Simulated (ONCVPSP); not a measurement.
## tellurium ONCV: all-electron and pseudo phase curves

* Element: Te
* Generator: ONCVPSP 4.0.1
* Type: optimised norm-conserving Vanderbilt (ONCV)
* Functional: PBEsol
* Relativity: scalar-relativistic
* Frozen core: [Ar] 3d10
* Valence charge: 24
* Reference configuration: 4s2 4p6 4d10 5s2 5p3.5 (charge +0.5)
* Partial waves: 4s+5s: rc 1.15 bohr, ncon 4, nbas 9, qcut 13.2 1/bohr, 2 projectors; 4p+5p: rc 1.30 bohr, ncon 5, nbas 8, qcut 11.4 1/bohr, 3 projectors, debl 1 Ha; 4d: rc 0.90 bohr, ncon 3, nbas 8, qcut 12.3 1/bohr, 2 projectors, debl 2.5 Ha
* Local potential: polynomial inside 0.85 bohr (lpopt 1, dvloc0 -1 Ha)
* Core correction: none

The phase is arctan(r·R′/R) of the radial function R(r), unwrapped; energies in Ha, scanned from -8 to 5 Ha. A pole is an energy at which the radial function vanishes at the test radius. The pseudo phase is shifted by a multiple of π to meet the all-electron one at the reference energy, and phase errors are pseudo minus all-electron; the curves can meet again beyond the range given. Levels narrower than the energy grid can be missing from the lists of poles.

| channel | radius (bohr) | reference energy (Ha) | poles, all-electron | poles, pseudo | unbroken range about the reference energy with phases within 0.05 rad | phase error 1 Ha above the reference energy (rad) |
| --- | --- | --- | --- | --- | --- | --- |
| s | 1.17 | -0.71 | -4.92 | -4.92 | the whole range | +0.000 |
| p | 1.32 | -0.36 | -3.56 | -3.56 | the whole range | +0.000 |
| d | 0.91 | -1.69 | none | none | the whole range | +0.000 |

Phases in the p channel:

```tsv
E (Ha)	all-electron	pseudo
-7.96	1.220	1.220
-7.60	1.191	1.191
-7.24	1.154	1.154
-6.88	1.104	1.104
-6.52	1.031	1.031
-6.16	0.914	0.914
-5.80	0.701	0.701
-5.44	0.257	0.257
-5.08	-0.491	-0.491
-4.72	-1.052	-1.052
-4.36	-1.322	-1.322
-4.00	-1.466	-1.466
-3.64	-1.556	-1.556
-3.28	-1.619	-1.619
-2.92	-1.669	-1.669
-2.56	-1.711	-1.711
-2.20	-1.749	-1.749
-1.84	-1.786	-1.786
-1.48	-1.823	-1.823
-1.12	-1.863	-1.863
-0.76	-1.907	-1.907
-0.40	-1.958	-1.958
-0.04	-2.020	-2.020
0.32	-2.096	-2.096
0.68	-2.196	-2.196
1.04	-2.329	-2.329
1.40	-2.512	-2.512
1.76	-2.762	-2.762
2.12	-3.078	-3.078
2.48	-3.415	-3.415
2.84	-3.708	-3.708
3.20	-3.931	-3.931
3.56	-4.091	-4.091
3.92	-4.208	-4.208
4.28	-4.295	-4.295
4.64	-4.361	-4.361
5.00	-4.413	-4.413
```

The ONCVPSP run behind this took 6.2 s on one thread (processor not recorded).
